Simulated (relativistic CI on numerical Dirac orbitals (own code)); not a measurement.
# Sensitivity of the levels of Lv IX to α and to the nuclear radius

Computed by Dirac-Coulomb-Breit CI, orbitals from a KLI potential per configuration, derivatives by finite differences, unscaled Slater integrals, QED left out (own radial code, finite nucleus).

Configuration list (outside the closed core [Rn] 5f14): 6d6 7s2, 6d8, 6d7 7s, 6d6 7s 7p, 6d7 7p, 6d7 7d, 6d6 7s 8s, 6d5 7s2 8s. Levels of other configurations are missing.

With x = (α/α₀)² − 1 an excitation energy changes as ω = ω₀ + qx; K = 2q/ω₀ is the relative enhancement. Terms are leading LS components, so labels can repeat. The field-shift factor is F = δν/δ⟨r²⟩ for the transition from the lowest level.

Lowest level 6d8 3F_4.

```tsv
Level	ω₀ (cm⁻¹)	q (cm⁻¹)	K	F (GHz/fm²)
6d8 1D_2	7631.4	-17680	-4.63	146
6d8 3P_0	29478.2	-10480	-0.711	123
6d8 3F_3	44379.2	33040	1.49	118
6d8 3P_2	52178.7	7594	0.291	329
6d8 3P_1	55845.8	-527.4	-0.0189	401
6d8 1G_4	61366.2	15980	0.521	246
6d7 7s 5F_5	78128.8	-390600	-10	3370
6d8 3F_2	95709.8	-4056	-0.0848	618
6d7 7s 5F_4	96091.9	-364400	-7.58	3180
6d7 7s 3P_2	101259.8	-303800	-6	2850
6d7 7s 3D_3	102534.8	-384300	-7.5	3350
6d7 7s 3D_1	106304.7	-359500	-6.76	3130
6d7 7s 3D_2	112575.8	-371900	-6.61	3280
6d8 1S_0	123828.2	6039	0.0975	678
6d7 7s 5F_4	127094.1	-348600	-5.48	3370
6d7 7s 5F_3	129950.6	-352300	-5.42	3470
6d7 7s 3G_5	136325.7	-352900	-5.18	3420
6d7 7s 5P_1	137736.0	-344700	-5.01	3400
6d7 7s 3F_3	143117.7	-345500	-4.83	3370
6d7 7s 5P_2	143828.4	-343700	-4.78	3320
6d7 7s 3H_6	147071.7	-351000	-4.77	3420
6d7 7s 3F_4	147494.2	-338900	-4.59	3320
6d7 7s 3P_1	149615.4	-343100	-4.59	3360
```

At this charge configurations can still be misplaced by up to about 7 % of their energy. Terms inside the open d or f shell come out 10 to 20 % too wide with unscaled integrals. Levels and lines within the n = 5 or 6 shells can be off by up to 10 % or somewhat more, and those that change n by about 2 %, since core polarisation is missing.
